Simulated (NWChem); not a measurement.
System: BPH$_{6}$; SMILES of its parts B.P

```xyz
8

B      0.0000     0.0000    -1.3739
H      0.8380     0.8380    -1.6643
H      0.3067    -1.1448    -1.6643
H     -1.1448     0.3067    -1.6643
P      0.0000     0.0000     0.5478
H      1.2071    -0.3235     1.2153
H     -0.8837    -0.8837     1.2153
H     -0.3235     1.2071     1.2153
```
Atoms are numbered in this order, from 1.

Program: NWChem. Geometry: optimised at PBE0/def2-SVP.

For level PBE/cc-pVDZ:

```
Property                     Result
---------------------------  ------
highest occupied level (eV)   -7.07
dipole (D)                     4.05
```

Task: Estimate the same quantities for level PBE/cc-pVTZ.

Result: highest occupied level (eV): -7.26
dipole (D): 3.90
